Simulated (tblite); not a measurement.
Parent: `[CH2:1]=[N:2][SiH2:3][CH:4]([CH3:5])[CH3:6]` with C1–N2–Si3–C4 115°, N2–Si3–C4–C5 49°, C4H11NSi.

Structures optimised with GFN2-xTB, isolated species. One conformer each, not checked by frequencies here.

```csv
coordinate of the parent,value
C1=N2,1.246 Å
N2–Si3,1.721 Å
Si3–C4,1.910 Å
C4–C5,1.526 Å
C4–C6,1.525 Å
C1–N2–Si3,135.2°
N2–Si3–C4,104.5°
Si3–C4–C5,111.6°
Si3–C4–C6,110.7°
C5–C4–C6,110.1°
```

Problem. How does the shared frame change in `[CH2:1]=[N:2][SiH2:3][C@H:4]([CH3:5])[CH2:6][CH2:7][C:8]#[N:9]` with C1–N2–Si3–C4 122°, N2–Si3–C4–C5 -173°, Si3–C4–C6–C7 -69°, C4–C6–C7–C8 179°, C6H12N2Si? Atoms pair as C1 = C1, N2 = N2, Si3 = Si3, C4 = C4, C5 = C6, C6 = C5 (parent first).

Solution. 
```
   parent   relative  value in the relative  change
    C1=N2      C1=N2                1.248 Å  +0.002
   N2–Si3     N2–Si3                1.726 Å  +0.005
   Si3–C4     Si3–C4                1.914 Å  +0.004
    C4–C5      C4–C6                1.530 Å  +0.004
    C4–C6      C4–C5                1.527 Å  +0.002
C1–N2–Si3  C1–N2–Si3                 134.1°    -1.1
N2–Si3–C4  N2–Si3–C4                 106.8°    +2.3
Si3–C4–C5  Si3–C4–C6                 113.3°    +1.7
Si3–C4–C6  Si3–C4–C5                 109.0°    -1.7
 C5–C4–C6   C6–C4–C5                 109.2°    -0.9
```

Of the parent's bonds, N2–Si3, Si3–C4 and C4–C5 change most and about equally (+0.004 to +0.005 Å). Bonds of the relative outside the shared frame: C6–C7 1.533, C7–C8 1.437, C8≡N9 1.144 Å. Point group C1 → C1.

Problem. How does the shared frame change in `[CH2:1]=[N:2][SiH2:3][C@H:4]([CH3:5])[CH2:6][C:7](=[O:8])[O:9][CH3:10]` with C1–N2–Si3–C4 -118°, N2–Si3–C4–C5 -155°, Si3–C4–C6–C7 -56°, C4–C6–C7–O8 96°, C6–C7–O9–C10 176°, C6H13NO2Si? Atoms pair as C1 = C1, N2 = N2, Si3 = Si3, C4 = C4, C5 = C6, C6 = C5 (parent first).

Solution. 
| parent | relative | value in the relative | change |
| --- | --- | --- | --- |
| C1=N2 | C1=N2 | 1.248 Å | +0.002 |
| N2–Si3 | N2–Si3 | 1.720 Å | -0.001 |
| Si3–C4 | Si3–C4 | 1.913 Å | +0.003 |
| C4–C5 | C4–C6 | 1.536 Å | +0.010 |
| C4–C6 | C4–C5 | 1.524 Å | -0.001 |
| C1–N2–Si3 | C1–N2–Si3 | 134.1° | -1.1 |
| N2–Si3–C4 | N2–Si3–C4 | 104.7° | +0.2 |
| Si3–C4–C5 | Si3–C4–C6 | 112.1° | +0.5 |
| Si3–C4–C6 | Si3–C4–C5 | 110.8° | +0.1 |
| C5–C4–C6 | C6–C4–C5 | 109.3° | -0.8 |

Of the parent's bonds, C4–C5 changes most (+0.010 Å). Bonds of the relative outside the shared frame: C6–C7 1.502, C7=O8 1.205, C7–O9 1.337, O9–C10 1.419 Å. Point group C1 → C1.

Problem. How does the shared frame change in `[CH2:1]=[N:2][SiH2:3][C@@H:4]([CH3:5])[CH2:6][CH:7]=[O:8]` with C1–N2–Si3–C4 123°, N2–Si3–C4–C5 -62°, Si3–C4–C6–C7 71°, C4–C6–C7–O8 1°, C5H11NOSi? Atoms pair as C1 = C1, N2 = N2, Si3 = Si3, C4 = C4, C5 = C5, C6 = C6 (parent first).

Solution. 
| parent | relative | value in the relative | change |
| --- | --- | --- | --- |
| C1=N2 | C1=N2 | 1.247 Å | +0.001 |
| N2–Si3 | N2–Si3 | 1.726 Å | +0.005 |
| Si3–C4 | Si3–C4 | 1.913 Å | +0.003 |
| C4–C5 | C4–C5 | 1.526 Å | 0.000 |
| C4–C6 | C4–C6 | 1.526 Å | +0.001 |
| C1–N2–Si3 | C1–N2–Si3 | 135.2° | 0.0 |
| N2–Si3–C4 | N2–Si3–C4 | 102.1° | -2.4 |
| Si3–C4–C5 | Si3–C4–C5 | 112.2° | +0.6 |
| Si3–C4–C6 | Si3–C4–C6 | 110.6° | -0.1 |
| C5–C4–C6 | C5–C4–C6 | 110.3° | +0.2 |

Of the parent's bonds, N2–Si3 changes most (+0.005 Å). Bonds of the relative outside the shared frame: C6–C7 1.494, C7=O8 1.200 Å. Point group C1 → C1.

Problem. How does the shared frame change in `[CH2:1]=[CH:2][CH2:3][C@H:4]([CH3:5])[SiH2:6][N:7]=[CH2:8]` with C1–C2–C3–C4 -120°, C2–C3–C4–C5 -177°, C3–C4–Si6–N7 -85°, C4–Si6–N7–C8 118°, C6H13NSi? Atoms pair as C1 = C8, N2 = N7, Si3 = Si6, C4 = C4, C5 = C3, C6 = C5 (parent first).

Solution. 
```json
{"parent": "C1=N2", "relative": "C8=N7", "value in the relative": "1.246 Å", "change": "0.000"}
{"parent": "N2–Si3", "relative": "N7–Si6", "value in the relative": "1.721 Å", "change": "0.000"}
{"parent": "Si3–C4", "relative": "Si6–C4", "value in the relative": "1.910 Å", "change": "0.000"}
{"parent": "C4–C5", "relative": "C4–C3", "value in the relative": "1.535 Å", "change": "+0.009"}
{"parent": "C4–C6", "relative": "C4–C5", "value in the relative": "1.525 Å", "change": "0.000"}
{"parent": "C1–N2–Si3", "relative": "C8–N7–Si6", "value in the relative": "134.8°", "change": "-0.4"}
{"parent": "N2–Si3–C4", "relative": "N7–Si6–C4", "value in the relative": "105.1°", "change": "+0.6"}
{"parent": "Si3–C4–C5", "relative": "Si6–C4–C3", "value in the relative": "112.0°", "change": "+0.4"}
{"parent": "Si3–C4–C6", "relative": "Si6–C4–C5", "value in the relative": "110.7°", "change": "0.0"}
{"parent": "C5–C4–C6", "relative": "C3–C4–C5", "value in the relative": "109.8°", "change": "-0.3"}
```

Of the parent's bonds, C4–C5 changes most (+0.009 Å). Bonds of the relative outside the shared frame: C1=C2 1.320, C2–C3 1.493 Å. Point group C1 → C1.

Problem. How does the shared frame change in `[CH2:1]=[N:2][SiH2:3][C@H:4]([CH3:5])[CH2:6][CH:7]([F:8])[F:9]` with C1–N2–Si3–C4 -113°, N2–Si3–C4–C5 60°, Si3–C4–C6–C7 64°, C4–C6–C7–F8 -165°, C5H11F2NSi? Atoms pair as C1 = C1, N2 = N2, Si3 = Si3, C4 = C4, C5 = C5, C6 = C6 (parent first).

Solution. 
```
   parent   relative  value in the relative  change
    C1=N2      C1=N2                1.248 Å  +0.002
   N2–Si3     N2–Si3                1.722 Å  +0.001
   Si3–C4     Si3–C4                1.917 Å  +0.007
    C4–C5      C4–C5                1.527 Å  +0.001
    C4–C6      C4–C6                1.530 Å  +0.005
C1–N2–Si3  C1–N2–Si3                 135.3°    +0.1
N2–Si3–C4  N2–Si3–C4                 106.4°    +1.9
Si3–C4–C5  Si3–C4–C5                 112.0°    +0.4
Si3–C4–C6  Si3–C4–C6                 114.1°    +3.4
 C5–C4–C6   C5–C4–C6                 111.6°    +1.5
```

Of the parent's bonds, Si3–C4 changes most (+0.007 Å). Bonds of the relative outside the shared frame: C6–C7 1.519, C7–F8 1.362, C7–F9 1.359 Å. Point group C1 → C1.

The numbers are calculated, not measured.

Timing: 6 timed runs behind this (GFN2-xTB geometry optimisation; inputs of 17 to 23 atoms) took 0.68 to 1.4 s of wall time each (median 1.2 s), on one thread of various Arm Neoverse processors. The hosts were shared with other jobs.
